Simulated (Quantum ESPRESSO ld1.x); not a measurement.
Results of a calculation; reference values are marked as such.
The thorium ion Th0.9+, 89.1 electrons, occupied as [Rn] 6d2 7s1.1 (fractional occupations, a model configuration).

Code: ld1.x of Quantum ESPRESSO 7.5. Model: Dirac Kohn-Sham, PBE, spin-unpolarised, spherical densities, point nucleus; open shells are shared between the two j in proportion to 2j + 1.

Energy parts (eV):
part                    energy
total                  -722090
kinetic                 875912
electron-nucleus      -1855214
Hartree                 269713
exchange-correlation    -12501

Orbitals (lengths in bohr, moments of r in powers of bohr; r(max) is where P^2 peaks):
orbital  occ.  eigenvalue (eV)    r(max)
1s1/2       2          -109822  0.008435
2s1/2       2         -20345.8   0.05016
2p1/2       2         -19600.0   0.03601
2p3/2       4         -16165.1   0.04469
3s1/2       2         -5101.91    0.1414
3p1/2       2         -4764.30    0.1311
3p3/2       4         -3977.53    0.1484
3d3/2       4         -3440.67    0.1144
3d5/2       6         -3279.33    0.1190
4s1/2       2         -1286.46    0.3154
4p1/2       2         -1135.62    0.3116
4p3/2       4         -932.860    0.3455
4d3/2       4         -691.947    0.3337
4d5/2       6         -654.469    0.3436
4f5/2       6         -338.518    0.2942
4f7/2       8         -328.964    0.2986
5s1/2       2         -287.297    0.6608
5p1/2       2         -229.965    0.6821
5p3/2       4         -183.530    0.7538
5d3/2       4         -99.8429    0.8216
5d5/2       6         -93.0101    0.8455
6s1/2       2         -50.9887     1.415
6p1/2       2         -34.4939     1.548
6p3/2       4         -26.6529     1.733
6d3/2     0.8          -8.4010     2.337
6d5/2     1.2          -7.8152     2.434
7s1/2     1.1          -8.9266     3.407

The highest occupied level is 6d5/2 at -7.815 eV. The density falls to 0.001 e/bohr^3 at r = 4.99 bohr.

Run on one thread of a shared host, so times are rough (Intel(R) Xeon(R) Processor @ 2.60GHz): 1.1 s of CPU time, 1.1 s wall, 43 iterations on 2139 mesh points.
